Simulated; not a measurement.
The numbers below are computed, except where a source is named.
Species: the silver ion Ag32+. Configuration: [Ne] 3s2 3p3. Code: a radial shooting solver on a logarithmic mesh with Libxc functionals. Model: Dirac Kohn-Sham, LDA (Slater exchange, Perdew-Zunger correlation), spin-unpolarised, spherical densities, point nucleus; open shells fill j = l - 1/2 first.

Spin-orbit splittings of the eigenvalues, e(l+1/2) - e(l-1/2), with zeta = 2 splitting/(2l+1) and mean radii in bohr:

| shell | occ. | splitting (eV) | zeta (eV) | <r> j=l-1/2 | <r> j=l+1/2 |
|---|---|---|---|---|---|
| 2p | 6 | 179.4 | 119.6 | 0.1126 | 0.1174 |
| 3p | 3 | 43.31 | 28.87 | 0.3125 | 0.3200 |

Timing: the calculation behind this took 0.08 s (wall time) on one thread of Arm Neoverse N1. The host was shared, so the time is rough.
